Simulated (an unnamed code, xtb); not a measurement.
Stretching the Si4–H5 bond in GaH5Si (SMILES [SiH3][GaH2]) (multiplicity 1 held, fragments rigid). Energies count from the point at 1.488 Å.
Geometry at that point (charge 0, multiplicity 1):
```json
[
 {"atom": "Ga", "x (Å)": "0.0214", "y (Å)": "-0.3802", "z (Å)": "-0.7300"},
 {"atom": "H", "x (Å)": "-1.2890", "y (Å)": "-0.5161", "z (Å)": "-1.5946"},
 {"atom": "H", "x (Å)": "1.3585", "y (Å)": "-0.9627", "z (Å)": "-1.3251"},
 {"atom": "Si", "x (Å)": "-0.0393", "y (Å)": "0.7330", "z (Å)": "1.4213"},
 {"atom": "H", "x (Å)": "-0.0485", "y (Å)": "2.2044", "z (Å)": "1.2014"},
 {"atom": "H", "x (Å)": "1.1342", "y (Å)": "0.4111", "z (Å)": "2.2710"},
 {"atom": "H", "x (Å)": "-1.2689", "y (Å)": "0.3879", "z (Å)": "2.1794"}
]
```

Restricted levels (R-, RO-) in cc, def2 and unpolarised 6-31G sets keep to the state of the molecule at rest. Unrestricted levels (U-) break spin symmetry where that is lower. Active spaces are followed from a long bond inwards. Curves can end on different states.

Correlated levels freeze the cores. Filled d and f shells under p-block atoms count as core.

Run with the unnamed code (Gaussian basis) for Hartree–Fock, density functionals and correlated methods; xtb for the GFN methods.  The GFN methods have no spin term and hold the electronic entropy of 300 K.

```tsv
level	energy at R = 4.761 Å (kJ/mol)
GFN2-xTB	386.9
R-HF/def2-SVP	689.9
R-MP2/def2-SVP	485.9
U-MP2/def2-SVP	346.8
R-SCS-MP2/def2-SVP	450.4
R-CCSD/def2-SVP	396.0
CASSCF(2,2)/def2-SVP	332.8
SC-NEVPT2 on CASSCF(2,2)/def2-SVP	344.4
FIC-MRCISD+Q on CASSCF(2,2)/def2-SVP	___
```

At this long bond R-CCSD, like the other restricted single-reference levels, ends too high; that is a failure of the method on a closed-shell reference, not the bond's true energy.

### Question
Some entries are withheld; supply them.

### Answer

- FIC-MRCISD+Q on CASSCF(2,2)/def2-SVP, energy at R = 4.761 Å (kJ/mol): 357.3

Doubts at one or more of the structures used: a restricted determinant that unrestricted orbitals would lower (R-HF/def2-SVP, R-MP2/def2-SVP, R-SCS-MP2/def2-SVP, R-CCSD/def2-SVP); a spin-contaminated determinant (U-MP2/def2-SVP); other coupled-cluster roots lie near (R-CCSD/def2-SVP); T1 above 0.05 (R-CCSD/def2-SVP).

The unnamed code is an electronic-structure program.
